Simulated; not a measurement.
Reactions of CH6AlNOSi (`[AlH2][O]C=N[SiH3]`).

Program: an electronic-structure code. Geometries: PBE0-D4/def2-TZVP. ΔE: electronic, gas phase. CCSD(T)/CBS adds triple-zeta CCSD(T) − MP2 to the extrapolated MP2 energy (def2 sets, frozen cores). This one scheme is used for every species. Double bonds are as drawn, so ΔE can hold a change between cis and trans. Functionals use def2-TZVPP. One conformer a species, not always the lowest.

| reaction | MP2/CBS(def2) (kcal/mol) | PBE0-D4 (kcal/mol) | r2SCAN-D4 (kcal/mol) | ωB97X-V (kcal/mol) |
| --- | --- | --- | --- | --- |
| `[AlH2][O]/C=N\[SiH3]` + `C=N` → `C=[N][AlH2]` + `O/C=N/[SiH3]` | 9.1 | 7.1 | 7.1 | 8.7 |
| `[AlH2][O]/C=N\[SiH3]` + `NCS` → `NC[S][AlH2]` + `O/C=N/[SiH3]` | 0.0 | -2.1 | -0.9 | 0.6 |
| `[AlH2][O]/C=N\[SiH3]` → `C=[N][Al]([OH])[SiH3]` | -13.8 | -14.8 | -13.7 | -12.2 |
| `[AlH2][O]/C=N\[SiH3]` + `C[SiH2]BN` → `C[SiH2]B[NH][AlH2]` + `O/C=N/[SiH3]` | 11.2 | 10.4 | 11.3 | 11.2 |
| `[AlH2][O]/C=N\[SiH3]` + `N=C(O)CO` → `OC/C(O)=N\[SiH3]` + `N=C[O][AlH2]` | -0.9 | -1.2 | -1.3 | -1.0 |
| `[AlH2][O]/C=N\[SiH3]` + HCl → `[SiH3]/N=C/Cl` + `[OH][AlH2]` | 2.4 | 4.3 | 3.9 | 5.0 |
| `[AlH2][O]/C=N\[SiH3]` + `CB(C)N` → `CB(C)N[SiH3]` + `N=C[O][AlH2]` | 1.8 | 2.0 | 2.3 | 1.7 |

(1) Give the CCSD(T)/CBS values in the same order. (Best estimate.)

Largest T1 diagnostic: 0.015, for `N=C[O][AlH2]`.

## Answers

(1) Computed: 9.6, 0.4, -15.1, 11.2, -0.9, 3.7, 1.1 kcal/mol.

Wall times of runs on species here (2 to 15 atoms): PBE0-D4/def2-TZVPP single point (17 runs), 0.2 to 7 s each on 2 to 4 threads, plus one NVIDIA H100 GPU for one of the runs; PBE0-D4/def2-TZVP vibrational analysis (12 runs), 1.5 s to 4.8 min each on 2 to 4 threads. They ran on various AMD EPYC, Arm Neoverse and Intel Xeon processors (where recorded). Some hosts and some GPUs were shared with other jobs. The program was a development build.
